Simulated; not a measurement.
**Question.** Name a neutral molecule of B, C, O and H with LUMO energy (B3LYP/def2-TZVPP) between -1.95 and -1.65 eV and LUMO energy (PBE/def2-TZVPP) between -2.75 and -2.45 eV (PBE0-D4/def2-TZVP geometry).

**Answer.** `COC1(O)BC1` (-1.83 eV, -2.63 eV); `BC=O` (-1.77 eV, -2.72 eV); `BCBO` (-1.76 eV, -2.51 eV); `OC1BC1` (-1.76 eV, -2.57 eV); `BC1CO1` (-1.84 eV, -2.60 eV); `CBC=O` (-1.74 eV, -2.53 eV). Other molecules can fit too; these were computed, each in one conformer that needn't be the lowest.

B3LYP here is the variant with VWN-RPA as its local correlation; programs differ in this.

Wall-clock times of runs on species here: PBE0-D4/def2-TZVP vibrational analysis (5 runs), 29 s to 5.1 min each. They ran on 2 threads of various AMD EPYC and Arm Neoverse processors. Shared hosts; development build.
